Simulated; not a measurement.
Reactions of CH$_{5}$FO$_{2}$Si (`CO[SiH](O)F`).

Program: an electronic-structure code. Geometries: PBE0-D4/def2-TZVP. ΔE: electronic, gas phase. CBS: MP2 limit from def2 TZ/QZ plus the TZ coupled-cluster correction, frozen cores. This one scheme is used for every species, atoms too. No spin–orbit coupling; open shells (•) take unrestricted orbitals. Spin–orbit coupling would lower the free atoms: a little for C, F, O, Si. Bonds to Se are less sure, by a few kJ/mol each and by 10 to 20 or more in all where they break to atoms, as the def2 sets lack core-valence functions. Scalar relativity is left out up to krypton. One conformer a species, not always the lowest.

Q: Order these by ΔE at CCSD(T)/CBS, lowest first. (Best estimate.)
A. `CO[SiH](O)F` + NH₃ → `CO[SiH](N)O` + H–F
B. `CO[SiH](O)F` + `F[C](F)F`• → `CO[Si](O)F`• + `FC(F)F`
C. `CO[SiH](O)F` + H₂Se → `O[SiH](F)[SeH]` + CH₃OH
D. `CO[SiH](O)F` → `O[SiH2]F` + `C=O`
E. `CO[SiH](O)F` → `CO[Si]F` + H₂O
F. `CO[SiH](O)F` → `C[O]`• + `O[SiH]F`•
G. `CO[SiH](O)F` → C• + F• + 5 H• + 2 O• + Si•

A: B (-10.0 kcal/mol), C (+12.9 kcal/mol), A (+22.1 kcal/mol), D (+54.7 kcal/mol), E (+60.4 kcal/mol), F (+130.4 kcal/mol), G (+957.9 kcal/mol).

Largest T1 diagnostic: 0.019, for `C[O]`•.

Wall times of runs on species here (2 to 12 atoms): PBE0-D4/def2-TZVP relaxation (16 runs), 0.76 to 59 s each; PBE0-D4/def2-TZVP vibrational analysis (16 runs), 0.8 s to 2.9 min each. They ran on 2 to 4 threads of various AMD EPYC, Arm Neoverse and Intel Xeon processors (where recorded). Some hosts were shared with other jobs. The program was a development build.
